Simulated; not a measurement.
Reactions of CH$_{6}$BNSi (`[SiH3]B1CN1`).

Computed with an electronic-structure code on PBE0-D4/def2-TZVP structures; ΔE is electronic, products minus reactants. CCSD(T)/CBS adds triple-zeta CCSD(T) − MP2 to the extrapolated MP2 energy (def2 sets, frozen cores). This one scheme is used for every species. Functionals use def2-TZVPP. Elements past krypton have def2 core potentials. For Sb outer-core shells are correlated without core-valence functions, which leaves a few kJ/mol of doubt a bond. One conformer a species, not always the lowest.

| reaction | ωB97X-V (eV) |
| --- | --- |
| `[SiH3]B1CN1` + `C[S][AlH][Cl]` → `Cl[SiH2]B1CN1` + `C[S][AlH2]` | 0.76 |
| `[SiH3]B1CN1` → `B1CN[SiH2]1` | 0.20 |
| `[SiH3]B1CN1` → `B[SiH2]N=C` | 0.63 |
| `[SiH3]B1CN1` + `C[SiH2]S[SiH2]Cl` → `Cl[SiH2]B1CN1` + `C[SiH2]S[SiH3]` | 0.05 |
| `[SiH3]B1CN1` + `CO[SiH2]F` → `CB1CN1` + `F[SiH2]O[SiH3]` | -2.09 |
| `[SiH3]B1CN1` + `[CH3][Sb]([NH2])[OH]` → `[CH3][Sb]([NH2])[SiH3]` + `OB1CN1` | -0.95 |
| `[SiH3]B1CN1` → `B[SiH2]C=N` | 1.09 |
| `[SiH3]B1CN1` + `[AlH2][NH][SiH3]` → `[AlH2][N]([SiH3])[SiH3]` + `B1CN1` | -0.53 |
| `[SiH3]B1CN1` → `C=NB[SiH3]` | -0.43 |
| `[SiH3]B1CN1` + `[CH3][AlH][Cl]` → `[CH3][Al]([SiH3])[Cl]` + `B1CN1` | -0.09 |

Task: Give the CCSD(T)/CBS values in the same order. (Estimate.)

Result: The calculation gave: 0.78, 0.20, 0.55, 0.06, -2.17, -0.94, 1.00, -0.57, -0.51, -0.10 eV.

Largest T1 diagnostic: 0.017, for `C=NB[SiH3]`.

Wall times of runs on species here (7 to 12 atoms): PBE0-D4/def2-TZVPP single point (21 runs), 1.1 to 4.7 s each; PBE0-D4/def2-TZVP vibrational analysis (19 runs), 29 s to 3.7 min each. They ran on 2 to 4 threads of various AMD EPYC, Arm Neoverse and Intel Xeon processors (where recorded). Some hosts were shared, and the program was a development build.
